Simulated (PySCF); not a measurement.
## Predicted spectroscopic data

Computed data (PySCF 2.14.0 with density-fitted response routines): GFN2-xTB geometry, σ from GIAO-PBE0/pcSseg-1. Relativity neglected, isolated molecule, one computed conformer, one averaged value for each set of equivalent atoms.

Scale: ¹H (31.72 ppm), ¹³C (186.93 ppm) against TMS (reference shieldings calculated alike). Splittings of carbon signals by F and P are missing where no couplings were computed. Where no couplings were computed, multiplicities follow the n + 1 count of equivalent neighbours, and m marks all less simple cases (inequivalent or close neighbours, rings, F or P nearby). Shifts are as computed. Against solution values, carbons near 30 ppm lie about +3 ppm off and those near 130 ppm about +5 ppm (rms about the fit 2.1 ppm; single classes can miss by 10 ppm). Of 16 compounds with measured shifts, 5 miss one by over three times the rms of a fit or turn the order of signals round; such compounds aren't used in these exercises. Signals without a measured value on file couldn't be tested in this way; 1H shifts scatter by 0.2 ppm about their fit, and single ones miss by 0.5 ppm.

**1.** `C=Pc1ccoc1`, C5H5OP. ¹H NMR (400 MHz, computed): δ 8.41 (m, 1H), 8.04 (m, 1H), 7.77 (m, 1H), 7.58 (m, 1H), 6.91 (m, 1H). ¹³C{¹H} NMR (computed): δ 176.8 (CH2), 148.8 (CH), 145.5 (CH), 137.1 (C), 121.2 (CH).

**2.** `CC(=O)c1ncon1`, C4H4N2O2. ¹H NMR (400 MHz, computed): δ 8.76 (s, 1H), 2.88 (s, 3H). ¹³C{¹H} NMR (computed): δ 194.6 (C), 172.0 (CH), 168.9 (C), 33.5 (CH3).

**3.** `InChI=1S/C5H12NOP/c1-5-8(4,7)6(2)3/h5H,1H2,2-4H3/t8-/m1/s1`. ¹H NMR (400 MHz, computed): δ 6.66 (m, 1H), 6.41 (m, 1H), 6.29 (m, 1H), 2.60 (m, 6H), 1.33 (m, 3H). ¹³C{¹H} NMR (computed): δ 141.2 (CH2), 138.9 (CH), 36.0 (CH3), 18.3 (CH3).

Time and hardware: 3 timed runs behind this (PBE0/pcSseg-1 NMR shielding; inputs of 12 to 20 atoms) needed 13 to 97 s of wall time each, on one thread of Arm Neoverse V1 or Arm Neoverse V2 (where recorded). Some hosts were shared with other jobs.
